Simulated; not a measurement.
Reactions of `CB(S)C[SiH3]`.

Computed with an electronic-structure code on PBE0-D4/def2-TZVP structures; ΔE is electronic, products minus reactants. CCSD(T)/CBS adds triple-zeta CCSD(T) − MP2 to the extrapolated MP2 energy (def2 sets, frozen cores). This one scheme is used for every species. Functionals use def2-TZVPP. def2 core potentials past Kr. For Ga, Ge, Se, Sn outer-core shells are correlated without core-valence functions, which leaves a few kJ/mol of doubt a bond. Scalar relativity is left out up to krypton. One conformer a species, not always the lowest.

```csv
reaction,r2SCAN-D4 (kcal/mol),CCSD/CBS(def2) (kcal/mol)
`CB(S)C[SiH3]` + `[OH][GaH][SH]` → `[SiH3][O][GaH][SH]` + `CB(C)S`,-22.0,-23.2
`CB(S)C[SiH3]` + `B[SiH2]O` → `B[SiH2]OC[SiH3]` + `CBS`,30.1,29.9
`CB(S)C[SiH3]` + H₂S → `CB(S)S` + `C[SiH3]`,-15.0,-13.5
`CB(S)C[SiH3]` + `NC(O)(F)F` → `OC(F)(F)N[SiH3]` + `CB(C)S`,-9.0,-9.5
`CB(S)C[SiH3]` + `OCF` → `FCOC[SiH3]` + `CBS`,27.7,28.4
`CB(S)C[SiH3]` + `[OH][Sn][F]` → `[F][Sn][O][SiH3]` + `CB(C)S`,-23.8,-25.6
`CB(S)C[SiH3]` + `CF` → `CB(S)CF` + `C[SiH3]`,2.4,3.4
`CB(S)C[SiH3]` + `[CH3][GeH2][SeH]` → `[CH3][GeH2][Se]C` + `[SiH3]CBS`,13.4,12.8
`CB(S)C[SiH3]` + `NB[SeH]` → `NB[Se][SiH3]` + `CB(C)S`,-12.2,-12.1
`CB(S)C[SiH3]` + HCl → `CB(S)CCl` + SiH₄,16.8,17.4
```

Give the CCSD(T)/CBS values in the same order. (Estimate.)

The program gave: -22.4, 30.3, -13.6, -9.0, 28.5, -24.5, 3.8, 12.5, -12.1, 17.2 kcal/mol.

Largest T1 diagnostic: 0.018, for `[OH][Sn][F]`.

Wall times of runs on species here (2 to 14 atoms): PBE0-D4/def2-TZVPP single point (26 runs), 0.2 to 10 s each on 2 to 4 threads; PBE0-D4/def2-TZVP vibrational analysis (17 runs), 1.5 s to 7.1 min each on 2 to 4 threads, plus one NVIDIA H100 GPU for one of the runs. They ran on various AMD EPYC, Arm Neoverse and Intel Xeon processors (where recorded). Some hosts and some GPUs were shared, so the times are rough. The program was a development build.
